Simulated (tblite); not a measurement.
C3H6B2F2O.
Numbering: `[BH2:1][C:2](=[CH2:3])[O:4][CH2:5][B:6]([F:7])[F:8]` (hydrogens: H9, H10 on B1; H11, H12 on C3; H13, H14 on C5)

Computed with GFN2-xTB (tblite), gas phase: L-BFGS steps from a force-field or distance-geometry start until the largest atomic force falls under 0.01 eV/Å.

Step 98: E = -694.5436 eV
```
atom  x, y, z in Å  |  force x, y, z in eV/Å
B1     -2.1486    1.2679   -0.2898   -0.012   0.016  -0.010
C2     -1.0830    0.1425   -0.1848   -0.002  -0.019  -0.003
C3     -1.4007   -1.1524   -0.3555    0.015   0.003  -0.009
O4      0.1916    0.5915    0.0515    0.001  -0.005  -0.010
C5      1.2479   -0.3510    0.1106   -0.010  -0.017   0.014
B6      2.6002    0.3269    0.5979    0.164   0.085   0.027
F7      2.6677    1.5031    1.1760    0.042  -0.189  -0.093
F8      3.7601   -0.2982    0.4770   -0.222   0.122   0.034
H9     -3.2749    0.9717   -0.3631    0.022   0.007  -0.001
H10    -1.8120    2.3845   -0.3201   -0.001  -0.037   0.023
H11    -2.4260   -1.4241   -0.5204   -0.004   0.000  -0.004
H12    -0.6940   -1.9667   -0.3530   -0.015   0.017  -0.001
H13     1.3760   -0.8387   -0.8690    0.018   0.012   0.029
H14     0.9949   -1.1573    0.8204    0.002   0.005   0.004
```

Step 99: E = -694.5446 eV
```
atom  x, y, z in Å  |  force x, y, z in eV/Å
B1     -2.1477    1.2685   -0.2969   -0.022   0.000  -0.008
C2     -1.0830    0.1425   -0.1876   -0.004  -0.010  -0.008
C3     -1.4013   -1.1531   -0.3526    0.004   0.005  -0.009
O4      0.1915    0.5922    0.0479   -0.009   0.003  -0.006
C5      1.2466   -0.3509    0.1148   -0.001  -0.001   0.008
B6      2.6017    0.3285    0.5940    0.013   0.001  -0.015
F7      2.6709    1.4778    1.2140    0.014   0.024  -0.002
F8      3.7625   -0.2740    0.4301   -0.039  -0.009  -0.002
H9     -3.2738    0.9729   -0.3815    0.033   0.008   0.000
H10    -1.8110    2.3847   -0.3165    0.002  -0.026   0.020
H11    -2.4264   -1.4244   -0.5198   -0.003   0.003  -0.002
H12    -0.6967   -1.9688   -0.3427   -0.002   0.014   0.000
H13     1.3731   -0.8485   -0.8589    0.015   0.003   0.005
H14     0.9930   -1.1479    0.8336    0.000  -0.015   0.020
```

Step 100: E = -694.5449 eV
```
atom  x, y, z in Å  |  force x, y, z in eV/Å
B1     -2.1483    1.2680   -0.2947   -0.010  -0.002  -0.005
C2     -1.0830    0.1427   -0.1871   -0.001  -0.007  -0.008
C3     -1.4012   -1.1524   -0.3543    0.003   0.001  -0.010
O4      0.1916    0.5920    0.0480   -0.005  -0.001  -0.003
C5      1.2468   -0.3512    0.1143   -0.004  -0.002   0.008
B6      2.6012    0.3281    0.5955    0.015   0.011  -0.016
F7      2.6720    1.4853    1.2011    0.014   0.010  -0.007
F8      3.7604   -0.2813    0.4448   -0.040  -0.006   0.000
H9     -3.2738    0.9716   -0.3738    0.013   0.005  -0.003
H10    -1.8123    2.3840   -0.3181    0.005  -0.015   0.020
H11    -2.4265   -1.4237   -0.5203   -0.002   0.001  -0.003
H12    -0.6956   -1.9672   -0.3478   -0.003   0.008   0.000
H13     1.3751   -0.8460   -0.8610    0.014   0.003   0.016
H14     0.9928   -1.1505    0.8312    0.001  -0.005   0.009
```

Step 101: E = -694.5452 eV
```
atom  x, y, z in Å  |  force x, y, z in eV/Å
B1     -2.1518    1.2662   -0.2861   -0.011  -0.011   0.007
C2     -1.0820    0.1445   -0.1885   -0.004  -0.003  -0.008
C3     -1.3984   -1.1498   -0.3642    0.004  -0.008  -0.013
O4      0.1931    0.5936    0.0435   -0.007   0.004   0.009
C5      1.2466   -0.3508    0.1153    0.006   0.014   0.003
B6      2.6005    0.3264    0.6002    0.072   0.028  -0.005
F7      2.6801    1.5097    1.1550    0.022  -0.063  -0.033
F8      3.7521   -0.3108    0.4969   -0.103   0.047   0.014
H9     -3.2778    0.9646   -0.3332    0.016   0.012  -0.011
H10    -1.8193    2.3822   -0.3298    0.005  -0.005   0.018
H11    -2.4243   -1.4219   -0.5252    0.002  -0.005  -0.003
H12    -0.6891   -1.9610   -0.3731   -0.012  -0.001   0.003
H13     1.3815   -0.8414   -0.8615    0.011  -0.011   0.024
H14     0.9881   -1.1520    0.8285    0.000   0.001  -0.004
```

Task: Estimate the geometry and energy of step 102. (The exact step hangs on the optimiser's Hessian estimate; all steps are aligned on step 101, rigid shifts and turns removed.)

Result: E = -694.5454 eV, largest force 0.033 eV/Å
```
atom  x, y, z in Å  |  force x, y, z in eV/Å
B1     -2.1510    1.2666   -0.2885    0.014  -0.009   0.006
C2     -1.0826    0.1440   -0.1882    0.001   0.000  -0.007
C3     -1.3993   -1.1505   -0.3612   -0.004  -0.002  -0.011
O4      0.1924    0.5931    0.0446   -0.004  -0.001   0.008
C5      1.2465   -0.3510    0.1150   -0.002   0.007   0.003
B6      2.6003    0.3271    0.5989    0.016   0.008  -0.018
F7      2.6787    1.5028    1.1663    0.015   0.005  -0.005
F8      3.7526   -0.3027    0.4835   -0.033  -0.001   0.003
H9     -3.2755    0.9668   -0.3468   -0.018   0.001  -0.010
H10    -1.8176    2.3822   -0.3243    0.010   0.007   0.018
H11    -2.4249   -1.4227   -0.5229   -0.001  -0.004  -0.004
H12    -0.6907   -1.9619   -0.3652   -0.002  -0.011   0.001
H13     1.3807   -0.8418   -0.8619    0.008  -0.008   0.026
H14     0.9896   -1.1526    0.8287    0.000   0.008  -0.008
```

The energy changes by -0.0002 eV. The first-order estimate −F·Δx gives -0.0005 eV and the mean of the old and new forces, exact on a quadratic surface, -0.0002 eV. The step makes an angle of 84° with the force vector and moves no atom by more than 0.016 Å.

The cost below is that of the whole relaxation. Hardware: an Arm Neoverse V1 with one thread (shared host). Cost: 0.72 s wall.
